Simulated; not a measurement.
Species: Ra XXI. Configuration: [Xe] 4f14.

Calculated with a radial shooting solver on a logarithmic mesh with Libxc functionals: Dirac Kohn-Sham, exchange-only PBE, spin-unpolarised, spherical densities, finite nucleus; Fermi nuclear charge, rms radius 5.7211 fm.

Energy parts (hartree):
| part | energy |
|---|---|
| total | -24893.4437 |
| kinetic | 29818.2717 |
| electron-nucleus | -62551.4613 |
| Hartree | 8260.0663 |
| exchange | -420.3204 |

Orbitals (lengths in bohr, moments of r in powers of bohr; <r^-3> diverges for s and p1/2; r(max) is where P^2 peaks):
orbital,occ.,eigenvalue (hartree),<r>,r(max),<r^2>,<r^-3>
1s1/2,2,-3834.797,0.01457,0.008784,0.0002965,-
2s1/2,2,-717.4962,0.06046,0.05190,0.004398,-
2p1/2,2,-691.9974,0.04920,0.03743,0.003055,-
2p3/2,4,-578.9657,0.05889,0.04585,0.004225,30090
3s1/2,2,-189.9482,0.1571,0.1462,0.02841,-
3p1/2,2,-178.2699,0.1479,0.1356,0.02561,-
3p3/2,4,-152.5034,0.1654,0.1524,0.03179,7332
3d3/2,4,-133.5434,0.1430,0.1176,0.02399,1299
3d5/2,6,-128.1919,0.1482,0.1221,0.02564,1025
4s1/2,2,-58.35413,0.3427,0.3259,0.1326,-
4p1/2,2,-53.13700,0.3416,0.3222,0.1329,-
4p3/2,4,-46.52113,0.3765,0.3552,0.1610,1901
4d3/2,4,-38.07119,0.3747,0.3436,0.1618,313.5
4d5/2,6,-36.83228,0.3853,0.3532,0.1707,241.3
4f5/2,6,-25.75660,0.3771,0.3033,0.1666,58.19
4f7/2,8,-25.44246,0.3823,0.3075,0.1710,54.82
5s1/2,2,-23.50767,0.6960,0.6728,0.5396,-
5p1/2,2,-21.43852,0.7186,0.6910,0.5769,-
5p3/2,4,-19.69230,0.7776,0.7519,0.6747,513.5

The highest occupied level is 5p3/2 at -535.85 eV. For comparison, the ionisation energy in NIST's Atomic Spectra Database is 570 eV (theoretical). In exact Kohn-Sham theory the highest level is minus the ionisation energy, but local and semilocal functionals leave it too shallow, through self-interaction and a potential that decays too fast; potentials with the right tail come closer. The density falls to 0.001 e/bohr^3 at r = 1.72 bohr.

Timing: the run behind this took 0.13 s (wall time) on one thread (processor not recorded).
